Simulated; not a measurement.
Reactions of `[SiH3]O[SiH](Br)O[SiH3]`.

Computed with an electronic-structure code on PBE0-D4/def2-TZVP structures; ΔE is electronic, products minus reactants. CBS: MP2 limit from def2 TZ/QZ plus the TZ coupled-cluster correction, frozen cores. This one scheme is used for every species. Functionals use def2-TZVPP. Elements past krypton have def2 core potentials. For Br, In, Sn outer-core shells are correlated without core-valence functions, which leaves a few kJ/mol of doubt a bond. Scalar relativity is left out up to krypton. Each species was taken in one conformer, which may not be the lowest.

```csv
reaction,ωB97X-V (kcal/mol),CCSD(T)/CBS(def2) (kcal/mol)
`[SiH3]O[SiH](Br)O[SiH3]` + `[F][InH][SH]` → `[SiH3]O[SiH2]Br` + `[F][In]([SH])[O][SiH3]`,25.3,24.0
`[SiH3]O[SiH](Br)O[SiH3]` + `[OH][AlH2]` → `[AlH2][O][SiH3]` + `O[SiH](Br)O[SiH3]`,-0.8,-0.4
`[SiH3]O[SiH](Br)O[SiH3]` + `B[SiH2]N` → `B[SiH2]N[SiH3]` + `O[SiH](Br)O[SiH3]`,12.0,12.1
`[SiH3]O[SiH](Br)O[SiH3]` + `O[CH2][SnH3]` → `O[CH]([SiH3])[SnH3]` + `O[SiH](Br)O[SiH3]`,26.7,26.4
`[SiH3]O[SiH](Br)O[SiH3]` + `CC[Si]O` → `CC[Si]O[SiH3]` + `O[SiH](Br)O[SiH3]`,2.9,2.9
`[SiH3]O[SiH](Br)O[SiH3]` + `BC(=C)CC` → `BC(=C)C[SiH3]` + `CO[SiH](Br)O[SiH3]`,37.7,39.3
```

Largest T1 diagnostic: 0.016, for `[F][InH][SH]`.

Wall times of runs on species here: PBE0-D4/def2-TZVP vibrational analysis (12 runs), 22 s to 4.4 min each. They ran on 2 to 4 threads of various AMD EPYC, Arm Neoverse and Intel Xeon processors (where recorded), plus one NVIDIA H100 GPU for one of the runs. Some shared hosts and GPUs; development build.
